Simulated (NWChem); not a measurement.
Species: AlH₂OF₃; SMILES of its parts O.[F][Al]([F])[F]

```xyz
7

Al     0.0008    -0.2029    -0.1774
F      0.0012    -1.7233     0.4813
F     -1.4260     0.3553    -0.8359
F      1.4277     0.3590    -0.8322
O     -0.0034     1.0579     1.3085
H      0.7781     1.6290     1.2611
H     -0.7868     1.6262     1.2587
```
Atoms are numbered in this order, from 1.

All runs: NWChem. Geometry: optimised at PBE0/def2-SVP. Level PBE/def2-SVP: energy and gradient on several grids; changes count from the extra-fine grid, which is no exact limit either.

Q: Which is the coarsest grid (xfine; xcoarse; medium; coarse; fine) from which on the energy stays within 500 μHa and each gradient component within 500 μHa/bohr of xfine?

A: coarse.
| grid | size of the energy change (μHa) | largest change of a gradient component (μHa/bohr) | time, medium = 1 (rough) |
|---|---|---|---|
| xcoarse | 2000 | 3000 | about 1 |
| coarse | 20 | 200 | about 1 |
| medium | < 10 | < 30 | about 1 |
| fine | < 10 | < 30 | about 1 |
| xfine | < 10 | < 30 | 2 |
